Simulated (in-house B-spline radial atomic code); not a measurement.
Settings and results of a run for Es V (Es4+) (an excited or competing configuration). Computed with a B-spline radial code for spherical atoms: Dirac-Hartree-Fock, average of configuration, Fermi nucleus of rms radius 5.85048 fm.

Command:
```bash
python run_scf.py task.json out
```
Settings (nuclear radius in fm, mass in u):
```
Z                99
configuration    [Rn] 5f8 5g1
hamiltonian      dirac
method           hf
spin_polarised   False
nucleus          fermi
rms_radius       5.85048
atomic_mass      252.08298
speed_of_light   137.035999084
```

Output (hartree, bohr):
```
 radial grid: 73 intervals, B-splines of order 8, outer radius 40.8511 bohr

 iter        energy (Eh)    residual
    1      -33920.014977    2.35e+00
    2      -33937.516136    6.56e-01
    3      -33947.816016    1.58e-01
    4      -33948.318947    5.68e-02
    5      -33948.372121    1.34e-02
    6      -33948.376700    3.71e-03
    7      -33948.376983    9.74e-04
    8      -33948.377014    2.40e-04
    9      -33948.377015    6.98e-06
   10      -33948.377015    8.12e-07

 total energy                    -33948.37702
 kinetic                           43356.8126
 electron-nucleus                 -89097.1267
 electron-electron                 11791.9371

 first-order corrections (not in the total)
   Gaunt                            55.1163
   retardation                      -5.7563
   frequency dependence             -1.4369
   self-energy                      46.9978
   Uehling                         -13.2112
   Wichmann-Kroll                    0.7600
   recoil                            0.0403

 orbital      occ     eigenvalue          <r>       <r^2>       <1/r>       <r^4>     <1/r^3>       r_max    small
 1s1/2      2.000     -5127.6455    0.0122013 0.000211476     140.529 1.31459e-07           -    0.007067  1.51e-01
 2s1/2      2.000      -994.7478    0.0502988  0.00307361     36.1679 1.71269e-05           -     0.04323  3.63e-02
 2p1/2      2.000      -960.9396    0.0403108  0.00208321     36.1457 9.58607e-06           -     0.03019  3.65e-02
 2p3/2      4.000      -756.8205    0.0515061  0.00323719     24.8111 2.06785e-05       46182     0.04003  2.98e-02
 3s1/2      2.000      -261.9874     0.131378   0.0199308     13.0427 0.000606757           -      0.1225  1.26e-02
 3p1/2      2.000      -246.5295     0.122949   0.0177837     12.9493 0.000508604           -       0.113  1.26e-02
 3p3/2      4.000      -198.1664     0.142905   0.0237862     9.95101 0.000888758     11869.4      0.1322  1.06e-02
 3d3/2      4.000      -174.2590      0.12287   0.0177287     9.83334 0.000554781     2117.44      0.1012  1.05e-02
 3d5/2      6.000      -164.9605     0.128635   0.0193043     9.27693 0.000646919      1558.7      0.1063  1.00e-02
 4s1/2      2.000       -73.0059     0.283693   0.0909924     5.58351   0.0118347           -      0.2719  4.68e-03
 4p1/2      2.000       -65.8253     0.280959   0.0899826     5.47451   0.0118391           -      0.2673  4.58e-03
 4p3/2      4.000       -52.6025      0.31808    0.114985     4.47658   0.0192086     3281.45      0.3032  3.88e-03
 4d3/2      4.000       -41.2906     0.312322    0.112365     4.29562   0.0193287     559.519      0.2903  3.65e-03
 4d5/2      6.000       -38.9163     0.323185    0.120081     4.10007   0.0219907     400.287      0.3004  3.48e-03
 5s1/2      2.000       -19.0826      0.58148      0.3778     2.50212    0.199085           -      0.5558  1.57e-03
 5p1/2      2.000       -16.0529     0.599811    0.403831      2.3922    0.231551           -      0.5678  1.47e-03
 5p3/2      4.000       -12.6735     0.675991    0.512531     2.02332    0.373327     812.562      0.6381  1.22e-03
 4f5/2      6.000       -24.0055     0.306979    0.109499     3.84613   0.0207996     102.415      0.2518  3.11e-03
 4f7/2      8.000       -23.3589      0.31218    0.113083     3.77301   0.0221039     94.9587      0.2562  3.04e-03
 5d3/2      4.000        -8.1209     0.740123    0.621242     1.80608    0.577203     118.705      0.6769  1.01e-03
 5d5/2      6.000        -7.6015     0.766409    0.665829     1.72963    0.663228     83.3285      0.6997  9.47e-04
 6s1/2      2.000        -4.6185      1.24695     1.73242     1.08121      4.2356           -       1.156  4.12e-04
 6p1/2      2.000        -3.5618      1.34762     2.02951    0.991498      5.8963           -       1.235  3.56e-04
 6p3/2      4.000        -2.8896      1.54347      2.6567    0.838276     10.0633      147.04        1.41  2.71e-04
 5f5/2      3.429        -2.6537     0.998685     1.17183     1.30107     2.42397     13.0592      0.8193  5.69e-04
 5f7/2      4.571        -2.5765      1.02017     1.22348      1.2716     2.65084     11.8722      0.8342  5.47e-04
 5g7/2      0.444        -0.5033      5.40101     31.9542    0.205232     1422.88   0.0129615       4.922  1.41e-05
 5g9/2      0.556        -0.5036      5.39501     31.8902    0.205532     1418.04   0.0130469       4.917  1.41e-05
```

Run time, properties included: 3.5 s on 1 thread of Arm Neoverse N1, with other jobs on the host.

For the Dirac Hamiltonian the kinetic term is c α·p + (β - 1)c².
